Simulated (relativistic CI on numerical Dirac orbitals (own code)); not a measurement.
Computed by Dirac-Coulomb-Breit CI, separate exchange-only KLI orbitals for each configuration, model QED (radiative potential, 1s self-energy scaled to tabulated hydrogen-like ionisation energies), unscaled Slater integrals (own radial code, finite nucleus).

The strongest absorption lines from the ground level of an ion, among the configurations computed and to levels below about 5300 eV (vacuum wavelength in nm, gf): 0.25320 (0.59), 0.25466 (1.9), 0.25530 (0.71), 0.25550 (1.5), 0.27694 (0.91), 0.27777 (0.6), 1.1755 (1.6), 1.2255 (0.51).

Question: Which ion is it?
A. Hs LXXXIII
B. Mc XC
C. Hs LXXXV
D. Hs LXXXI

Answer: A. Hs LXXXIII has 26 electrons and the ground level 3s2.3p6.3d8 3F_4; the strongest line goes to 3s2.3p5.3d8.4s 3F°_4. The pattern of lines fixes the number of electrons, and along that sequence the line energies rise steadily with the charge (about as its square where n changes within one kind of shell, about linearly where n is kept but much faster in heavy ions where fine structure, which grows about as Z⁴, sets the gap, and irregularly where shells cross), which fixes Z. Configurations outside the model, such as inner-shell arrays, can give stronger lines. At this charge energies of transitions that change n are usually good to better than 1 %, and those within a shell (Δn = 0) to a few per cent.

LS names give the leading component of a level, which can be under half, so a name can repeat, a term be missing and a line seem to break the LS rules.

The run behind this took 0.69 s (wall time) on one thread (processor not recorded).
